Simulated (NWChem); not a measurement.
```tsv
	SMILES	formula	geometry optimised at
A	C[S][MgH]	CH4MgS	PBE0/def2-SVP
B	[Mg]([S]C)[I]	CH3IMgS	PBE0/def2-SVP
C	[Zn]([GeH3])[I]	ZnGeH3I	PBE0/def2-SVP
D	[GeH3][Se]I	GeH3SeI	PBE0/def2-SVP
```

Q: Rank by lowest singlet excitation energy, lowest first, as NWChem gives it at PBE/def2-SVPD, TDA; def2 core potentials past Kr. Flexible species stand in one conformer each, which need not be the lowest.

A: D (2.20 eV), B (3.38 eV), A (3.79 eV), C (4.71 eV)
